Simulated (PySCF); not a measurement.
Screening by computed properties: pick the candidate that meets the target.

Species are written as SMILES; each is one conformer at its optimised geometry, gas phase, non-relativistic unless stated; the electronic structure was computed with PySCF and density fitting.

The conformers computed, where there is a choice (atom-mapped SMILES and torsion angles):
- `[OH:1][B:2]([OH:3])[c:4]1[cH:5][cH:6][c:7]([SH:8])[cH:9][n:10]1`: O1–B2–C4–C5 -23°, H–O1–B2–O3 174°, H–O3–B2–O1 -2°, H–S8–C7–C6 -179°
- `[F:1][CH:2]([F:3])[CH2:4][SeH:5]`: F1–C2–C4–Se5 177°, H–Se5–C4–C2 62°
- `[CH2:1]=[CH:2][NH:3][C:4](=[O:5])/[CH:6]=[CH:7]/[O:8][CH3:9]`: C1–C2–N3–C4 180°, C2–N3–C4–O5 0°, N3–C4–C6–C7 180°, C6–C7–O8–C9 0°

Task: Wanted: electronic spatial extent ⟨r²⟩ about the centre of nuclear charge between 350 bohr² and 1500 bohr² (CAM-B3LYP/def2-SVPD) and lowest singlet excitation below 6.4 eV (TDDFT CAM-B3LYP/def2-SVPD), at PBE0-D3(BJ)/def2-SVP geometries. Which candidate meets both?
A. `[SeH]CC(F)F`
B. `C/C(F)=C\F`
C. `c1(S)ccc(B(O)O)nc1`
D. `[CH3][AlH][F]`

Result: A. Computed values:
| species | electronic spatial extent ⟨r²⟩ about the centre of nuclear charge | lowest singlet excitation |
| --- | --- | --- |
| [CH3][AlH][F] | 280 bohr² | 5.96 eV |
| C/C(F)=C\F | 420 bohr² | 6.80 eV |
| [SeH]CC(F)F | 818 bohr² | 4.99 eV |
| c1(S)ccc(B(O)O)nc1 | 2160 bohr² | 4.58 eV |

Task: Wanted: dipole moment above 4 D (CAM-B3LYP/def2-SVPD) and HOMO energy above -8.5 eV (CAM-B3LYP/def2-SVPD), at PBE0-D3(BJ)/def2-SVP geometries. Which candidate meets both?
A. `C/C(F)=C\F`
B. `OB(O)C1=NC=C(S)C=C1`
C. `[CH3][AlH][F]`
D. `FC(F)C[SeH]`
E. `C=CNC(=O)/C=C/OC`

Result: E. Computed values:
```csv
species,dipole moment,HOMO energy
C/C(F)=C\F,0.69 D,-8.60 eV
FC(F)C[SeH],1.21 D,-8.36 eV
[CH3][AlH][F],2.01 D,-9.79 eV
OB(O)C1=NC=C(S)C=C1,2.36 D,-7.98 eV
C=CNC(=O)/C=C/OC,4.80 D,-7.79 eV
```

Task: Wanted: smallest rotational constant above 4 GHz (PBE0-D3(BJ)/def2-SVP) and HOMO–LUMO gap above 7.8 eV (CAM-B3LYP/def2-SVPD), at PBE0-D3(BJ)/def2-SVP geometries. Which candidate meets both?
A. `C/C(F)=C\F`
B. `OB(O)C1=NC=C(S)C=C1`
C. `C=CNC(=O)/C=C/OC`
D. `FC(F)C[SeH]`
E. `[CH3][AlH][F]`

Result: E. Computed values:
```csv
species,smallest rotational constant,HOMO–LUMO gap
OB(O)C1=NC=C(S)C=C1,0.474 GHz,7.69 eV
C=CNC(=O)/C=C/OC,0.573 GHz,7.84 eV
FC(F)C[SeH],1.212 GHz,8.85 eV
C/C(F)=C\F,2.728 GHz,9.93 eV
[CH3][AlH][F],4.860 GHz,9.76 eV
```

Wall time of the runs with 7 to 18 atoms in the input: TDDFT CAM-B3LYP/def2-SVPD (5 runs), 20 s to 9.1 min each; PBE0-D3(BJ)/def2-SVP geometry optimisation (5 runs), 8.3 s to 5.3 min each. They ran on one thread of Arm Neoverse N1 or Arm Neoverse V1 (where recorded). The times give a sense of scale, and aren't a controlled comparison. Some hosts were shared with other jobs.
